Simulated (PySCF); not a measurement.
An unknown gives this computed stick spectrum. Method: TDDFT CAM-B3LYP/def2-SVPD, vertical, gas phase, core orbitals frozen in the response in PySCF 2.14.0, density-fitted response routines. Geometries: GFN2-xTB, one conformer each.

```csv
state,ν̃ (cm⁻¹),f,"main configurations (H = HOMO, L = LUMO)"
S1,41510,0.218,H→L (96%)
S2,48460,0.135,H-1→L (91%)
S3,49580,0.101,"H→L+1 (79%), H→L+2 (13%)"
S4,50230,0.022,"H→L+2 (54%), H→L+3 (19%), H→L+1 (15%)"
S5,53360,0.050,"H-1→L+1 (22%), H→L+3 (22%), H→L+4 (21%)"
S6,53960,0.0096,"H-3→L (53%), H-1→L+1 (18%)"
S7,54960,0.013,"H-1→L+1 (28%), H-3→L (20%), H→L+3 (10%)"
S8,55800,0.027,"H→L+4 (46%), H→L+3 (28%)"
```

Orbital energies (eV): HOMO-3 -10.87, HOMO-2 -10.54, HOMO-1 -8.97, HOMO -8.07, LUMO -0.23, LUMO+1 0.86, LUMO+2 1.17.

Question: Which structure fits? All have the formula C6H9NSi.
A. `[H]/N=C(/CC#C[SiH3])C=C`
B. `C1C=C[C@H]([SiH2]1)CC#N`
C. `C=C[Si@H]1C[C@@H](C#N)C1`
D. `[SiH2](N)C1[C@H]2C=C[C@H]2C=1`
E. `C=C(C#N)[C@@H]1[SiH2][C@@H]1C`

Answer: E. Its S1 lies at 5.15 eV; the nearest of the others has S1 at 5.42 eV. S1 is HOMO→LUMO (96%). Löwdin shares by element: HOMO carbon 49% or more, silicon 22% (atoms not listed hold the other 30%); LUMO carbon 61% or more, nitrogen 12% (atoms not listed hold the other 26%). At the same level the other candidates give, for their lowest levels:
- `N#CC[C@@H]1C=CC[SiH2]1`: 6.85 eV (f 0.010); 7.03 eV (f 0.129); 7.25 eV (f 0.094); 7.53 eV (f 0.005); 7.72 eV (f 0.002); T1 4.48 eV; HOMO -8.85, LUMO 0.83 eV
- `C=C[Si@H]1C[C@@H](C#N)C1`: 6.20 eV (f 0.003); 6.32 eV (f 0.176); 6.98 eV (f 0.004); 7.33 eV (f 0.023); 7.42 eV (f 0.103); T1 4.11 eV; HOMO -9.22, LUMO -0.04 eV
- `[H]/N=C(\C=C)CC#C[SiH3]`: 4.62 eV (f 0.006); 5.83 eV (f 0.006); 5.93 eV (f 0.213); 6.13 eV (f 0.058); 6.26 eV (f 0.002); T1 3.54 eV; HOMO -8.88, LUMO -0.43 eV
- `N[SiH2]C1=C[C@@H]2C=C[C@H]12`: 5.42 eV (f 0.012); 5.75 eV (f 0.024); 6.29 eV (f 0.034); 6.40 eV (f 0.010); 6.76 eV (f 0.009); T1 3.77 eV; HOMO -8.25, LUMO 0.48 eV

Conformer computed: `[CH2:1]=[C:2]([C:3]#[N:4])[C@@H:5]1[SiH2:6][C@@H:7]1[CH3:8]`: C1–C2–C5–Si6 -147°.
Triplets come from the Tamm–Dancoff approximation.

Cost: 5 timed runs behind this (TDDFT CAM-B3LYP/def2-SVPD; inputs of 17 atoms) needed 66 s to 1.9 min of wall time each (median 1.7 min), on one thread of Arm Neoverse N1 or Arm Neoverse V1 (where recorded). Some hosts were shared with other jobs.
